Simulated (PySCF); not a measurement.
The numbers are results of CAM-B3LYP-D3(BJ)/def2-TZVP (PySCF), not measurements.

```python
import json, numpy as np
from pyscf import gto, dft
from fastk import lowrank_exchange
atoms = """
O     -0.664970    -0.791876     0.990802
C     -0.321781    -0.213686     0.015951
C      0.403514     0.080538    -1.129142
N     -0.551321     0.898372    -0.810660
H      1.130251     0.025698    -1.932275
"""
def scf(charge, spin, dm0=None):
    mol = gto.M(atom=atoms, basis='def2-tzvp', ecp={}, charge=charge, spin=spin, verbose=4, max_memory=5040)
    mf = dft.KS(mol, xc='cam-b3lyp').density_fit(auxbasis="def2-universal-jkfit")
    mf.disp = 'd3bj'
    mf.grids.level = 3
    mf.conv_tol = 1e-8
    mf.max_cycle = 60
    mf.kernel(dm0)
    if not mf.converged:
        mf = mf.newton().run(mf.mo_coeff, mf.mo_occ).undo_soscf()
    return mf
mf = scf(0, 0)
lowrank_exchange(mf)  # same exchange matrices as the stock routine, built faster for response steps
e, occ = np.ravel(mf.mo_energy), np.ravel(mf.mo_occ)
ev = 27.211386245988
occupied, empty = np.sort(e[occ > 0]) * ev, np.sort(e[occ == 0]) * ev
print("highest occupied levels (eV):", np.round(occupied[-6:], 3))
print("lowest empty levels (eV):", np.round(empty[:6], 3))
res = dict(converged=bool(mf.converged), energy=mf.e_tot, dispersion=float(mf.get_dispersion()) if mf.do_disp() else 0.0, nlc=bool(mf.do_nlc()), nao=mf.mol.nao, cycles=mf.cycles,
           occupied=occupied[-8:].tolist(), empty=empty[:8].tolist(), dipole=mf.dip_moment().tolist(), s2=float(mf.spin_square()[0]),
           mulliken=mf.mulliken_pop(verbose=3)[1].tolist(), meta_lowdin=mf.mulliken_meta(verbose=3)[1].tolist())
mf.grids = dft.gen_grid.Grids(mf.mol).set(level=1).build()  # coarser grid for the response steps
for singlet, n in ((True, 6), (False, 3)):
    td = mf.TDA(); td.singlet = singlet; td.nstates = n; td.conv_tol = 1e-4; td.kernel(); td.analyze(verbose=3)
    res["singlets" if singlet else "triplets"] = dict(e=(td.e * ev).tolist(), converged=np.ravel(td.converged).tolist(), f=td.oscillator_strength().tolist() if singlet else None)
dm = mf.make_rdm1()
res["vertical"] = []
for charge, spin in [(1, 1)]:
    ion = scf(charge, spin, np.array([dm / 2, dm / 2]) if dm.ndim == 2 else dm.sum(0))
    res["vertical"].append(dict(charge=charge, spin=spin, energy=ion.e_tot, converged=bool(ion.converged), s2=float(ion.spin_square()[0]), homo=float(np.ravel(ion.mo_energy)[np.ravel(ion.mo_occ) > 0].max() * ev)))
json.dump(res, open("result.json", "w"))
```

Output (fastk is a local helper that only speeds up exchange builds; the second block of atomic charges is the meta-Löwdin one):

```
nuclear repulsion = 97.2823969800642
number of shells = 48
number of NR pGTOs = 192
number of NR cGTOs = 130
basis = def2-tzvp
ecp = {}

******** <class 'pyscf.df.df_jk.DFRKS'> ********
method = DFRKS
initial guess = minao
damping factor = 0
level_shift factor = 0
DIIS = <class 'pyscf.scf.diis.CDIIS'>
diis_start_cycle = 1
diis_space = 8
diis_damp = 0
SCF conv_tol = 1e-08
SCF conv_tol_grad = None
SCF max_cycles = 60
direct_scf = False
XC library pyscf.dft.libxc version 7.1.2
    S. Lehtola, C. Steigemann, M. J. T. Oliveira, and M. A. L. Marques,  SoftwareX 7, 1–5 (2018)
XC functionals = cam-b3lyp
    T. Yanai, D. P. Tew, and N. C. Handy,  Chem. Phys. Lett. 393, 51 (2004)
radial grids:
    Treutler-Ahlrichs [JCP 102, 346 (1995); DOI:10.1063/1.469408] (M4) radial grids

becke partition: Becke, JCP 88, 2547 (1988); DOI:10.1063/1.454033
grids dens level: 3
symmetrized grids: False
small_rho_cutoff = 0
Initial guess from minao.
tot grids = 66032
******** <class 'pyscf.df.df.DF'> ********
auxbasis = def2-universal-jkfit
Create RSH-DF object <pyscf.df.df.DF object at 0x700f60ee990> for omega=0.33
******** <class 'pyscf.df.df.DF'> ********
auxbasis = auxmol.basis = def2-universal-jkfit
Calc dispersion correction with DFTD3.
Parameters: xc=cam-b3lyp, version=d3bj, atm=False
init E= -207.551870530883
  HOMO = -0.271915769227981  LUMO = -0.0788809617850212  gap/eV = 5.25274
cycle= 1 E= -206.542365730816  delta_E= 1.01  |g|= 0.853  |ddm|= 2.12
  HOMO = -0.213878252969991  LUMO = -0.0969823945230104  gap/eV = 3.18090
cycle= 2 E= -206.234268034184  delta_E= 0.308  |g|= 1.58  |ddm|= 2.23
  HOMO = -0.328413787416615  LUMO = -0.0328588012974542  gap/eV = 8.04246
cycle= 3 E= -206.689138574517  delta_E= -0.455  |g|= 0.0566  |ddm|= 1.62
  HOMO = -0.331071250197382  LUMO = -0.0374823518364309  gap/eV = 7.98896
cycle= 4 E= -206.689025700568  delta_E= 0.000113  |g|= 0.0668  |ddm|= 0.0909
  HOMO = -0.331355604169858  LUMO = -0.0333249171343297  gap/eV = 8.10983
cycle= 5 E= -206.689892906593  delta_E= -0.000867  |g|= 0.00977  |ddm|= 0.042
  HOMO = -0.331908206469645  LUMO = -0.0327355090013697  gap/eV = 8.14090
cycle= 6 E= -206.689914813632  delta_E= -2.19e-05  |g|= 0.0032  |ddm|= 0.0132
  HOMO = -0.33184666749354  LUMO = -0.0328706280077462  gap/eV = 8.13555
cycle= 7 E= -206.689917370533  delta_E= -2.56e-06  |g|= 0.00109  |ddm|= 0.00305
  HOMO = -0.331961275680531  LUMO = -0.0328036022340328  gap/eV = 8.14049
cycle= 8 E= -206.689917850891  delta_E= -4.8e-07  |g|= 0.000176  |ddm|= 0.00246
  HOMO = -0.331955450601846  LUMO = -0.0328088136401306  gap/eV = 8.14019
cycle= 9 E= -206.68991786673  delta_E= -1.58e-08  |g|= 4.68e-05  |ddm|= 0.000408
  HOMO = -0.331963002768173  LUMO = -0.032810721726058  gap/eV = 8.14035
cycle= 10 E= -206.689917867349  delta_E= -6.19e-10  |g|= 1.13e-05  |ddm|= 0.000123
  HOMO = -0.33196099599629  LUMO = -0.0328062911776215  gap/eV = 8.14041
Extra cycle  E= -206.689917867356  delta_E= -7.22e-12  |g|= 1.3e-05  |ddm|= 2.67e-05
converged SCF energy = -206.689917867356
highest occupied levels (eV): [-15.592 -15.308 -14.279 -12.574 -11.373  -9.033]
lowest empty levels (eV): [-0.893  1.693  2.122  2.934  3.752  5.571]
Calc dispersion correction with DFTD3.
Parameters: xc=cam-b3lyp, version=d3bj, atm=False
Dipole moment(X, Y, Z, Debye):  2.35611,  0.10579, -2.88161
 ** Mulliken atomic charges  **
charge of    0O =     -0.23395
charge of    1C =      0.23910
charge of    2C =     -0.06907
charge of    3N =     -0.12016
charge of    4H =      0.18408
 ** Mulliken atomic charges  **
charge of    0O =     -0.41618
charge of    1C =      0.44841
charge of    2C =      0.01329
charge of    3N =     -0.20685
charge of    4H =      0.16133
tot grids = 23136

******** <class 'pyscf.tdscf.rks.TDA'> for <class 'pyscf.df.df_jk.DFRKS'> ********
nstates = 6 singlet
deg_eia_thresh = 1.000e-03
wfnsym = None
conv_tol = 0.0001
eigh lindep = 1e-12
eigh level_shift = 0
eigh max_cycle = 100

Excitation energies (eV)
[3.70683848 5.73696343 7.19426235 7.22130832 7.9641206  8.36222278]

** Singlet excitation energies and oscillator strengths **
Excited State   1:      3.70684 eV    334.47 nm  f=0.0001
Excited State   2:      5.73696 eV    216.11 nm  f=0.0000
Excited State   3:      7.19426 eV    172.34 nm  f=0.0196
Excited State   4:      7.22131 eV    171.69 nm  f=0.0027
Excited State   5:      7.96412 eV    155.68 nm  f=0.0673
Excited State   6:      8.36222 eV    148.27 nm  f=0.0364

******** <class 'pyscf.tdscf.rks.TDA'> for <class 'pyscf.df.df_jk.DFRKS'> ********
nstates = 3 triplet
deg_eia_thresh = 1.000e-03
wfnsym = None
conv_tol = 0.0001
eigh lindep = 1e-12
eigh level_shift = 0
eigh max_cycle = 100

Excitation energies (eV)
[3.02601377 5.04614364 5.32567884]

** Triplet excitation energies and oscillator strengths **
Excited State   1:      3.02601 eV    409.73 nm  f=0.0000
Excited State   2:      5.04614 eV    245.70 nm  f=0.0000
Excited State   3:      5.32568 eV    232.80 nm  f=0.0000

nuclear repulsion = 97.2823969800642
number of shells = 48
number of NR pGTOs = 192
number of NR cGTOs = 130
basis = def2-tzvp
ecp = {}

******** <class 'pyscf.df.df_jk.DFUKS'> ********
method = DFUKS
initial guess = minao
damping factor = 0
level_shift factor = 0
DIIS = <class 'pyscf.scf.diis.CDIIS'>
diis_start_cycle = 1
diis_space = 8
diis_damp = 0
SCF conv_tol = 1e-08
SCF conv_tol_grad = None
SCF max_cycles = 60
direct_scf = False
number electrons alpha = 14  beta = 13
XC library pyscf.dft.libxc version 7.1.2
    S. Lehtola, C. Steigemann, M. J. T. Oliveira, and M. A. L. Marques,  SoftwareX 7, 1–5 (2018)
XC functionals = cam-b3lyp
    T. Yanai, D. P. Tew, and N. C. Handy,  Chem. Phys. Lett. 393, 51 (2004)
radial grids:
    Treutler-Ahlrichs [JCP 102, 346 (1995); DOI:10.1063/1.469408] (M4) radial grids

becke partition: Becke, JCP 88, 2547 (1988); DOI:10.1063/1.454033
grids dens level: 3
symmetrized grids: False
small_rho_cutoff = 0
tot grids = 66032
******** <class 'pyscf.df.df.DF'> ********
auxbasis = def2-universal-jkfit
Create RSH-DF object <pyscf.df.df.DF object at 0x700cc391a10> for omega=0.33
******** <class 'pyscf.df.df.DF'> ********
auxbasis = auxmol.basis = def2-universal-jkfit
Calc dispersion correction with DFTD3.
Parameters: xc=cam-b3lyp, version=d3bj, atm=False
init E= -206.689917867356
  alpha nocc = 14  HOMO = -0.331961582145297  LUMO = -0.0328100868534378
  beta  nocc = 13  HOMO = -0.417966643785789  LUMO = -0.331961582145301

WARN: HOMO -0.331961582145297 >= LUMO -0.331961582145301

cycle= 1 E= -206.260965106181  delta_E= 0.429  |g|= 0.301  |ddm|= 0.711
  alpha nocc = 14  HOMO = -0.737194289353098  LUMO = -0.353686806823728
  beta  nocc = 13  HOMO = -0.803427198514591  LUMO = -0.52553510133891
  HOMO = -0.737194289353  LUMO = -0.525535101339  gap/eV = 5.75954
cycle= 2 E= -206.268707068805  delta_E= -0.00774  |g|= 0.344  |ddm|= 0.588
  alpha nocc = 14  HOMO = -0.687928849594943  LUMO = -0.336430206676209
  beta  nocc = 13  HOMO = -0.734471867941899  LUMO = -0.456904785140427
  HOMO = -0.687928849595  LUMO = -0.45690478514  gap/eV = 6.28648
cycle= 3 E= -206.303789618999  delta_E= -0.0351  |g|= 0.111  |ddm|= 0.192
  alpha nocc = 14  HOMO = -0.673812506197855  LUMO = -0.309220361085373
  beta  nocc = 13  HOMO = -0.724421955632817  LUMO = -0.439840582675711
  HOMO = -0.673812506198  LUMO = -0.439840582676  gap/eV = 6.36670
cycle= 4 E= -206.308346449825  delta_E= -0.00456  |g|= 0.0297  |ddm|= 0.0706
  alpha nocc = 14  HOMO = -0.673579897663537  LUMO = -0.308163055443629
  beta  nocc = 13  HOMO = -0.721042304689022  LUMO = -0.433370172060844
  HOMO = -0.673579897664  LUMO = -0.433370172061  gap/eV = 6.53644
cycle= 5 E= -206.308710067495  delta_E= -0.000364  |g|= 0.0222  |ddm|= 0.0319
  alpha nocc = 14  HOMO = -0.673730095228748  LUMO = -0.307520123828311
  beta  nocc = 13  HOMO = -0.720769387493107  LUMO = -0.431621389506308
  HOMO = -0.673730095229  LUMO = -0.431621389506  gap/eV = 6.58811
cycle= 6 E= -206.308958081532  delta_E= -0.000248  |g|= 0.00649  |ddm|= 0.0152
  alpha nocc = 14  HOMO = -0.674631220125509  LUMO = -0.307660619381309
  beta  nocc = 13  HOMO = -0.721000033859119  LUMO = -0.430985202676172
  HOMO = -0.674631220126  LUMO = -0.430985202676  gap/eV = 6.62995
cycle= 7 E= -206.309018231815  delta_E= -6.02e-05  |g|= 0.00398  |ddm|= 0.00982
  alpha nocc = 14  HOMO = -0.67486136946529  LUMO = -0.307085386076213
  beta  nocc = 13  HOMO = -0.721223393430999  LUMO = -0.430867333165047
  HOMO = -0.674861369465  LUMO = -0.430867333165  gap/eV = 6.63942
cycle= 8 E= -206.309040392789  delta_E= -2.22e-05  |g|= 0.00173  |ddm|= 0.00552
  alpha nocc = 14  HOMO = -0.674864874487398  LUMO = -0.306956619568975
  beta  nocc = 13  HOMO = -0.72127172442561  LUMO = -0.430721463747624
  HOMO = -0.674864874487  LUMO = -0.430721463748  gap/eV = 6.64348
cycle= 9 E= -206.30905055158  delta_E= -1.02e-05  |g|= 0.000742  |ddm|= 0.00533
  alpha nocc = 14  HOMO = -0.674772511369916  LUMO = -0.30679867969268
  beta  nocc = 13  HOMO = -0.721285116719606  LUMO = -0.430691513494246
  HOMO = -0.67477251137  LUMO = -0.430691513494  gap/eV = 6.64178
cycle= 10 E= -206.309052309045  delta_E= -1.76e-06  |g|= 0.000213  |ddm|= 0.00269
  alpha nocc = 14  HOMO = -0.67475370712225  LUMO = -0.306772789715801
  beta  nocc = 13  HOMO = -0.721316116761009  LUMO = -0.430691472262176
  HOMO = -0.674753707122  LUMO = -0.430691472262  gap/eV = 6.64127
cycle= 11 E= -206.309052427354  delta_E= -1.18e-07  |g|= 7.76e-05  |ddm|= 0.000692
  alpha nocc = 14  HOMO = -0.674729977399529  LUMO = -0.30675971874776
  beta  nocc = 13  HOMO = -0.721313050013132  LUMO = -0.430669921144197
  HOMO = -0.6747299774  LUMO = -0.430669921144  gap/eV = 6.64121
cycle= 12 E= -206.309052444778  delta_E= -1.74e-08  |g|= 3.37e-05  |ddm|= 0.000209
  alpha nocc = 14  HOMO = -0.674740095585015  LUMO = -0.306771351494824
  beta  nocc = 13  HOMO = -0.721326854641355  LUMO = -0.430677831153695
  HOMO = -0.674740095585  LUMO = -0.430677831154  gap/eV = 6.64127
cycle= 13 E= -206.309052447148  delta_E= -2.37e-09  |g|= 2.63e-05  |ddm|= 5.2e-05
  alpha nocc = 14  HOMO = -0.674736328214671  LUMO = -0.306763950821026
  beta  nocc = 13  HOMO = -0.721328902170022  LUMO = -0.430677009267175
  HOMO = -0.674736328215  LUMO = -0.430677009267  gap/eV = 6.64119
Extra cycle  E= -206.309052447615  delta_E= -4.67e-10  |g|= 3.65e-05  |ddm|= 3.53e-05
converged SCF energy = -206.309052447615  <S^2> = 0.7628429  2S+1 = 2.0128019
```

Cost: roughly 28 core-seconds.
